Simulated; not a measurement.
The numbers below are computed, except where a source is named.
Species: Cf+. Configuration: [Rn] 5f10 7s1.

Level of theory: Dirac Kohn-Sham, PBE, spin-unpolarised, spherical densities, point nucleus; open shells are shared between the two j in proportion to 2j + 1 (a radial shooting solver on a logarithmic mesh with Libxc functionals).

Energy parts (eV):
| part | energy |
|---|---|
| total | -900939.81 |
| kinetic | 1150928.35 |
| electron-nucleus | -2369397.03 |
| Hartree | 332214.59 |
| exchange-correlation | -14685.72 |

Orbitals (lengths in bohr, moments of r in powers of bohr; <r^-3> diverges for s and p1/2):
orbital,occ.,eigenvalue (eV),<r^-3>,small-component weight
1s1/2,2,-135460.3,-,1.49e-01
2s1/2,2,-25927.73,-,3.55e-02
2p1/2,2,-25037.32,-,3.56e-02
2p3/2,4,-19763.96,44570,2.92e-02
3s1/2,2,-6678.117,-,1.23e-02
3p1/2,2,-6275.975,-,1.22e-02
3p3/2,4,-5040.579,11370,1.03e-02
3d3/2,4,-4425.436,2036,1.02e-02
3d5/2,6,-4184.859,1506,9.79e-03
4s1/2,2,-1766.655,-,4.56e-03
4p1/2,2,-1582.630,-,4.45e-03
4p3/2,4,-1250.383,3107,3.73e-03
4d3/2,4,-964.3654,529.6,3.52e-03
4d5/2,6,-904.8434,380.3,3.35e-03
4f5/2,6,-528.0461,97.57,3.01e-03
4f7/2,8,-511.7345,90.50,2.94e-03
5s1/2,2,-406.9075,-,1.56e-03
5p1/2,2,-332.2872,-,1.45e-03
5p3/2,4,-247.9103,784.5,1.19e-03
5d3/2,4,-139.8891,113.7,9.72e-04
5d5/2,6,-127.3744,80.11,9.14e-04
5f5/2,4.28571,-11.4486,10.27,4.60e-04
5f7/2,5.71429,-9.8305,9.132,4.33e-04
6s1/2,2,-62.6234,-,3.74e-04
6p1/2,2,-40.7925,-,2.96e-04
6p3/2,4,-27.8579,110.8,2.06e-04
7s1/2,1,-9.3661,-,4.56e-05

The highest occupied level is 7s1/2 at -9.366 eV. For comparison, the ionisation energy in NIST's Atomic Spectra Database is 12.0 eV (semi-empirical). In exact Kohn-Sham theory the highest level is minus the ionisation energy, but local and semilocal functionals leave it too shallow, through self-interaction and a potential that decays too fast; potentials with the right tail come closer. The density falls to 0.001 e/bohr^3 at r = 4.43 bohr. Summed over all electrons, <r^2> = 69.45 bohr^2, which gives a Langevin (diamagnetic) susceptibility term of -55 x 10^-6 cm^3/mol.

Beside tabulated values, note that spin-unpolarised runs miss the spin-polarisation part of the exchange energy of open shells.

The run behind this took 0.29 s (wall time) on one thread (processor not recorded).
